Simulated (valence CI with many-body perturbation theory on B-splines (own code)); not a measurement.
## E1 line list for Bk⁶⁴⁺

Computed by relativistic CI+MBPT: five valence electrons over a frozen Dirac-Fock core [Ar] 3d10, a basis of 11 s, 11 p, 10 d, 8 f, 5 g, 2 h functions for each j, with the one-electron correlation potential Σ1, the two-electron term Σ2, the three-electron term Σ3, Breit, model QED; selected CI, second order for the rest, scaled by the run's own slope (own B-spline code, finite nucleus).

The last digits are not significant, and no measured levels were compared; by estimate large intervals hold to a few tenths of a per cent, small ones and those within an open d or f shell to about a per cent. Among the levels kept, up to 2100 cm⁻¹ of a level comes from second order outside the variational space, and about a tenth of that is noise between levels of different J, which matters for small intervals.

Lines 101 to 150 of 501 in falling wavelength, among levels below 1321.6 eV, chosen from the strongest by gf and those to the six lowest levels. Wavelengths and rates use the calculated energies. Electric multipoles are in the length gauge, E1 and E2 with the static RPA response of the core. Weak lines are less certain than strong ones. Lines between different terms over intervals too small for the method are left out, as are lines whose strength nearly cancels. Where a level lies close to another of its J and parity, the split of strength between their lines is uncertain. The highest levels of a list are the least certain.

Levels are named by their leading jj configuration (3d3/2^4 stands for four electrons in 3d with j = 3/2), which in mixed levels can hold well under half, so a name can repeat and another be missing. Letters in brackets count levels of one name in rising energy.

| λ vac (nm) | Upper | Lower | A (s⁻¹) | S (a.u.) with core polarisation | S without |
| --- | --- | --- | --- | --- | --- |
| 4.577 | (4s^2 4p1/2 4p3/2 4d3/2) J=3/2 [b] | (4s^2 4p1/2 4p3/2^2) J=3/2 | 2.14e+09 | 4.06e-04 | 4.19e-04 |
| 4.558 | (4s^2 4p1/2 4p3/2 4d3/2) J=1/2 [b] | (4s^2 4p1/2 4p3/2^2) J=3/2 | 4.13e+10 | 3.86e-03 | 4.03e-03 |
| 4.473 | (4s^2 4p1/2 4p3/2 4f7/2) J=5/2 [a] | (4s^2 4p1/2 4p3/2 4d5/2) J=5/2 [b] | 7.07e+10 | 1.87e-02 | 1.95e-02 |
| 4.455 | (4s^2 4p1/2 4p3/2 4f7/2) J=7/2 [c] | (4s^2 4p1/2 4p3/2 4d5/2) J=7/2 [b] | 4.66e+10 | 1.63e-02 | 1.69e-02 |
| 4.454 | (4s 4p1/2^2 4p3/2 4f7/2) J=7/2 [c] | (4s 4p1/2^2 4p3/2 4d5/2) J=5/2 [b] | 1.20e+11 | 4.20e-02 | 4.35e-02 |
| 4.439 | (4s^2 4p1/2 4p3/2 4f7/2) J=9/2 [b] | (4s^2 4p1/2 4p3/2 4d5/2) J=7/2 [b] | 1.09e+11 | 4.69e-02 | 4.86e-02 |
| 4.432 | (4s 4p1/2^2 4p3/2 4f7/2) J=3/2 | (4s 4p1/2^2 4p3/2 4d5/2) J=1/2 | 2.15e+11 | 3.69e-02 | 3.83e-02 |
| 4.431 | (4s^2 4p1/2 4d3/2 4f7/2) J=7/2 [b] | (4s^2 4p1/2 4p3/2 4f5/2) J=5/2 [c] | 6.22e+10 | 2.14e-02 | 2.21e-02 |
| 4.419 | (4s^2 4p1/2 4p3/2 4f7/2) J=7/2 [c] | (4s^2 4p1/2 4p3/2 4d5/2) J=5/2 [b] | 7.00e+10 | 2.38e-02 | 2.47e-02 |
| 4.387 | (4s^2 4p1/2 4p3/2 4f7/2) J=3/2 | (4s^2 4p1/2 4p3/2 4d5/2) J=1/2 | 2.00e+11 | 3.33e-02 | 3.46e-02 |
| 4.378 | (4s^2 4p1/2 4p3/2 4f7/2) J=5/2 [b] | (4s^2 4p1/2 4p3/2 4d5/2) J=3/2 [b] | 2.16e+11 | 5.36e-02 | 5.56e-02 |
| 4.363 | (4s 4p1/2^2 4p3/2 4f7/2) J=9/2 [a] | (4s 4p1/2^2 4p3/2 4d5/2) J=7/2 [a] | 1.26e+11 | 5.18e-02 | 5.37e-02 |
| 4.334 | (4s 4p1/2^2 4p3/2 4f7/2) J=7/2 [b] | (4s 4p1/2^2 4p3/2 4d5/2) J=7/2 [a] | 5.70e+10 | 1.83e-02 | 1.91e-02 |
| 4.319 | (4s^2 4p1/2 4d3/2 4f7/2) J=9/2 [a] | (4s^2 4p1/2 4d3/2 4d5/2) J=9/2 | 6.15e+10 | 2.44e-02 | 2.54e-02 |
| 4.317 | (4s 4p1/2^2 4p3/2 4f7/2) J=7/2 [a] | (4s 4p1/2^2 4p3/2 4d5/2) J=5/2 [a] | 1.27e+11 | 4.04e-02 | 4.19e-02 |
| 4.308 | (4s 4p1/2^2 4p3/2 4f7/2) J=5/2 [b] | (4s 4p1/2^2 4p3/2 4d5/2) J=3/2 [b] | 2.01e+11 | 4.76e-02 | 4.94e-02 |
| 4.308 | (4s 4p1/2^2 4p3/2 4f7/2) J=5/2 [a] | (4s 4p1/2^2 4p3/2 4d5/2) J=3/2 [a] | 2.78e+11 | 6.58e-02 | 6.83e-02 |
| 4.305 | (4s^2 4p1/2 4d3/2 4f7/2) J=5/2 [a] | (4s^2 4p1/2 4d3/2 4d5/2) J=3/2 [a] | 2.15e+11 | 5.08e-02 | 5.28e-02 |
| 4.283 | (4s^2 4p1/2^2 4f7/2) J=7/2 | (4s^2 4p1/2^2 4d5/2) J=5/2 | 4.42e+11 | 1.37e-01 | 1.42e-01 |
| 4.276 | (4s^2 4p1/2 4d3/2 4f7/2) J=5/2 [b] | (4s^2 4p1/2 4d3/2 4d5/2) J=3/2 [b] | 3.01e+11 | 6.98e-02 | 7.25e-02 |
| 4.270 | (4s^2 4p1/2 4d3/2 4f7/2) J=7/2 [a] | (4s^2 4p1/2 4d3/2 4d5/2) J=5/2 | 2.82e+11 | 8.66e-02 | 9.00e-02 |
| 4.262 | (4s^2 4p1/2 4d3/2 4f7/2) J=9/2 [a] | (4s^2 4p1/2 4d3/2 4d5/2) J=7/2 | 3.27e+11 | 1.25e-01 | 1.30e-01 |
| 4.260 | (4s^2 4p1/2 4d3/2 4f7/2) J=3/2 | (4s^2 4p1/2 4d3/2 4d5/2) J=1/2 | 2.86e+11 | 4.37e-02 | 4.54e-02 |
| 4.248 | (4s^2 4p1/2 4p3/2 4f7/2) J=7/2 [b] | (4s^2 4p1/2 4p3/2 4d5/2) J=5/2 [a] | 2.54e+11 | 7.69e-02 | 7.98e-02 |
| 4.247 | (4s^2 4p1/2 4d3/2 4f7/2) J=7/2 [b] | (4s^2 4p1/2 4p3/2 4f5/2) J=5/2 [b] | 2.24e+11 | 6.77e-02 | 7.03e-02 |
| 4.240 | (4s^2 4p1/2 4d3/2 4f7/2) J=5/2 [a] | (4s^2 4p1/2 4d3/2 4d5/2) J=5/2 | 1.34e+11 | 3.02e-02 | 3.14e-02 |
| 4.237 | (4s^2 4p1/2 4d3/2 4f5/2) J=5/2 [b] | (4s^2 4p1/2 4d3/2 4d5/2) J=3/2 [a] | 7.80e+10 | 1.76e-02 | 1.83e-02 |
| 4.233 | (4s^2 4p1/2 4d3/2 4f7/2) J=7/2 [a] | (4s^2 4p1/2 4d3/2 4d5/2) J=7/2 | 1.26e+11 | 3.77e-02 | 3.92e-02 |
| 4.231 | (4s 4p1/2^2 4p3/2 4f7/2) J=7/2 [c] | (4s 4p1/2^2 4p3/2 4d5/2) J=7/2 [b] | 7.89e+10 | 2.36e-02 | 2.45e-02 |
| 4.229 | (4s^2 4p1/2 4d3/2 4f7/2) J=3/2 | (4s^2 4p1/2 4d3/2 4d5/2) J=3/2 [a] | 1.44e+11 | 2.15e-02 | 2.23e-02 |
| 4.228 | (4s^2 4p1/2 4d3/2 4f7/2) J=11/2 | (4s^2 4p1/2 4d3/2 4d5/2) J=9/2 | 3.07e+11 | 1.38e-01 | 1.43e-01 |
| 4.228 | (4s 4p1/2^2 4p3/2 4f7/2) J=7/2 [b] | (4s 4p1/2^2 4p3/2 4d5/2) J=5/2 [a] | 1.61e+11 | 4.81e-02 | 4.99e-02 |
| 4.218 | (4s^2 4p1/2 4p3/2 4f7/2) J=5/2 [a] | (4s^2 4p1/2 4p3/2 4d5/2) J=3/2 [a] | 4.57e+11 | 1.02e-01 | 1.06e-01 |
| 4.216 | (4s 4p1/2^2 4p3/2 4f7/2) J=9/2 [b] | (4s 4p1/2^2 4p3/2 4d5/2) J=7/2 [b] | 3.26e+11 | 1.20e-01 | 1.25e-01 |
| 4.210 | (4s^2 4p1/2 4p3/2 4f7/2) J=7/2 [c] | (4s^2 4p1/2 4p3/2 4d5/2) J=5/2 [a] | 1.13e+11 | 3.33e-02 | 3.46e-02 |
| 4.199 | (4s^2 4p1/2 4d3/2 4f7/2) J=9/2 [b] | (4s^2 4p1/2 4p3/2 4f5/2) J=7/2 [b] | 1.04e+11 | 3.80e-02 | 3.96e-02 |
| 4.195 | (4s 4p1/2^2 4p3/2 4f7/2) J=3/2 | (4s 4p1/2^2 4p3/2 4d5/2) J=3/2 [a] | 2.28e+11 | 3.32e-02 | 3.45e-02 |
| 4.183 | (4s^2 4p1/2 4d3/2 4f7/2) J=9/2 [b] | (4s^2 4p1/2 4p3/2 4f5/2) J=7/2 [a] | 2.24e+11 | 8.10e-02 | 8.43e-02 |
| 4.180 | (4s 4p1/2^2 4p3/2 4f7/2) J=5/2 [a] | (4s 4p1/2^2 4p3/2 4d5/2) J=5/2 [a] | 1.63e+11 | 3.52e-02 | 3.66e-02 |
| 4.150 | (4s^2 4p1/2 4p3/2 4f7/2) J=11/2 | (4s^2 4p1/2 4p3/2 4d5/2) J=9/2 | 5.15e+11 | 2.18e-01 | 2.26e-01 |
| 4.135 | (4s^2 4p1/2 4p3/2 4f7/2) J=9/2 [b] | (4s^2 4p1/2 4p3/2 4d5/2) J=9/2 | 1.78e+11 | 6.22e-02 | 6.47e-02 |
| 4.124 | (4s 4p1/2^2 4p3/2 4f7/2) J=11/2 | (4s 4p1/2^2 4p3/2 4d5/2) J=9/2 | 4.78e+11 | 1.99e-01 | 2.06e-01 |
| 4.112 | (4s^2 4p1/2 4p3/2 4f7/2) J=9/2 [a] | (4s^2 4p1/2 4p3/2 4d5/2) J=7/2 [a] | 5.94e+11 | 2.04e-01 | 2.12e-01 |
| 4.089 | (4s^2 4p1/2 4p3/2 4f7/2) J=5/2 [b] | (4s^2 4p1/2 4p3/2 4d5/2) J=5/2 [a] | 2.60e+11 | 5.26e-02 | 5.47e-02 |
| 4.079 | (4s 4p1/2^2 4p3/2 4f7/2) J=9/2 [b] | (4s 4p1/2^2 4p3/2 4d5/2) J=7/2 [a] | 1.75e+11 | 5.86e-02 | 6.09e-02 |
| 4.060 | (4s 4p1/2^2 4p3/2 4f7/2) J=9/2 [a] | (4s 4p1/2^2 4p3/2 4d5/2) J=9/2 | 1.70e+11 | 5.62e-02 | 5.85e-02 |
| 4.032 | (4s^2 4p1/2 4p3/2 4f7/2) J=3/2 | (4s^2 4p1/2 4p3/2 4d5/2) J=3/2 [a] | 2.56e+11 | 3.31e-02 | 3.45e-02 |
| 4.029 | (4s^2 4p1/2 4p3/2 4f7/2) J=7/2 [c] | (4s^2 4p1/2 4p3/2 4d5/2) J=7/2 [a] | 1.01e+11 | 2.62e-02 | 2.73e-02 |
| 4.016 | (4s^2 4p1/2 4p3/2 4f7/2) J=9/2 [b] | (4s^2 4p1/2 4p3/2 4d5/2) J=7/2 [a] | 4.80e+10 | 1.54e-02 | 1.60e-02 |
| 3.999 | (4s 4p1/2^2 4p3/2 4f7/2) J=7/2 [c] | (4s 4p1/2^2 4p3/2 4d5/2) J=5/2 [a] | 5.88e+10 | 1.48e-02 | 1.54e-02 |

Run time: the calculation behind this took 4.8 min of wall time on one thread of Arm Neoverse V1. The host was shared with other jobs.
